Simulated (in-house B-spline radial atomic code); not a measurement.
Response and correlation along the 52-electron series, closed shell [Kr] 4d10 (4f5/2)6; the second-order energy is extrapolated in partial waves. Computed with an all-electron radial atomic-structure program (B-spline basis): relativistic RPA and second-order many-body perturbation theory on Dirac-Hartree-Fock.

Closed in jj coupling only.

For ions that NIST doesn't list, the configuration is carried over from the isoelectronic series.

```json
{"ion": "Db53+", "Z": "105", "dipole polarisability (bohr³)": "0.011765", "quadrupole polarisability (bohr⁵)": "0.0012227", "ratio of RPA to uncoupled dipole": "0.91811", "second order correlation energy (Eh)": "-3.6817", "C6 of two such ions (Eh bohr⁶)": "0.003404"}
{"ion": "Sg54+", "Z": "106", "dipole polarisability (bohr³)": "?", "quadrupole polarisability (bohr⁵)": "?", "ratio of RPA to uncoupled dipole": "?", "second order correlation energy (Eh)": "?", "C6 of two such ions (Eh bohr⁶)": "?"}
{"ion": "Bh55+", "Z": "107", "dipole polarisability (bohr³)": "0.010662", "quadrupole polarisability (bohr⁵)": "0.0010285", "ratio of RPA to uncoupled dipole": "0.91899", "second order correlation energy (Eh)": "-3.7052", "C6 of two such ions (Eh bohr⁶)": "0.0029127"}
{"ion": "Hs56+", "Z": "108", "dipole polarisability (bohr³)": "?", "quadrupole polarisability (bohr⁵)": "?", "ratio of RPA to uncoupled dipole": "?", "second order correlation energy (Eh)": "?", "C6 of two such ions (Eh bohr⁶)": "?"}
{"ion": "Mt57+", "Z": "109", "dipole polarisability (bohr³)": "0.0096909", "quadrupole polarisability (bohr⁵)": "0.00086997", "ratio of RPA to uncoupled dipole": "0.91983", "second order correlation energy (Eh)": "-3.7302", "C6 of two such ions (Eh bohr⁶)": "0.0025042"}
{"ion": "Ds58+", "Z": "110", "dipole polarisability (bohr³)": "0.0092488", "quadrupole polarisability (bohr⁵)": "0.0008017", "ratio of RPA to uncoupled dipole": "0.92023", "second order correlation energy (Eh)": "-3.7433", "C6 of two such ions (Eh bohr⁶)": "0.002326"}
{"ion": "Rg59+", "Z": "111", "dipole polarisability (bohr³)": "0.0088328", "quadrupole polarisability (bohr⁵)": "0.00073975", "ratio of RPA to uncoupled dipole": "0.92061", "second order correlation energy (Eh)": "-3.7569", "C6 of two such ions (Eh bohr⁶)": "0.002163"}
{"ion": "Cn60+", "Z": "112", "dipole polarisability (bohr³)": "0.008441", "quadrupole polarisability (bohr⁵)": "0.00068345", "ratio of RPA to uncoupled dipole": "0.92099", "second order correlation energy (Eh)": "-3.771", "C6 of two such ions (Eh bohr⁶)": "0.0020136"}
{"ion": "Fl62+", "Z": "114", "dipole polarisability (bohr³)": "0.0077237", "quadrupole polarisability (bohr⁵)": "0.00058557", "ratio of RPA to uncoupled dipole": "0.92168", "second order correlation energy (Eh)": "-3.8008", "C6 of two such ions (Eh bohr⁶)": "0.0017506"}
{"ion": "Mc63+", "Z": "115", "dipole polarisability (bohr³)": "?", "quadrupole polarisability (bohr⁵)": "?", "ratio of RPA to uncoupled dipole": "?", "second order correlation energy (Eh)": "?", "C6 of two such ions (Eh bohr⁶)": "?"}
{"ion": "Lv64+", "Z": "116", "dipole polarisability (bohr³)": "0.007085", "quadrupole polarisability (bohr⁵)": "0.00050416", "ratio of RPA to uncoupled dipole": "0.92229", "second order correlation energy (Eh)": "-3.8335", "C6 of two such ions (Eh bohr⁶)": "0.0015285"}
{"ion": "Ts65+", "Z": "117", "dipole polarisability (bohr³)": "0.0067919", "quadrupole polarisability (bohr⁵)": "0.00046865", "ratio of RPA to uncoupled dipole": "0.92256", "second order correlation energy (Eh)": "-3.8509", "C6 of two such ions (Eh bohr⁶)": "0.0014305"}
{"ion": "Og66+", "Z": "118", "dipole polarisability (bohr³)": "0.0065147", "quadrupole polarisability (bohr⁵)": "0.00043617", "ratio of RPA to uncoupled dipole": "0.92282", "second order correlation energy (Eh)": "-3.8695", "C6 of two such ions (Eh bohr⁶)": "0.0013401"}
```

Fill in the row of Sg54+.

dipole polarisability (bohr³): 0.011196; quadrupole polarisability (bohr⁵): 0.0011206; ratio of RPA to uncoupled dipole: 0.91855; second order correlation energy (Eh): -3.6933; C6 of two such ions (Eh bohr⁶): 0.0031468.

Fill in the row of Hs56+.

dipole polarisability (bohr³): 0.010161; quadrupole polarisability (bohr⁵): 0.00094532; ratio of RPA to uncoupled dipole: 0.91941; second order correlation energy (Eh): -3.7176; C6 of two such ions (Eh bohr⁶): 0.0026992.

Fill in the row of Mc63+.

dipole polarisability (bohr³): 0.0073953; quadrupole polarisability (bohr⁵): 0.00054302; ratio of RPA to uncoupled dipole: 0.92199; second order correlation energy (Eh): -3.8168; C6 of two such ions (Eh bohr⁶): 0.001635.

How fast does the dipole polarisability fall along the series?

From 0.01176 to 0.006515 bohr³; a fit of its logarithm against log Z from Z = 105 to 118 has slope -5.06.

Run times: 12 timed runs behind this took 6.8 to 34 s of wall time each (median 12 s), on one thread (processor not recorded).
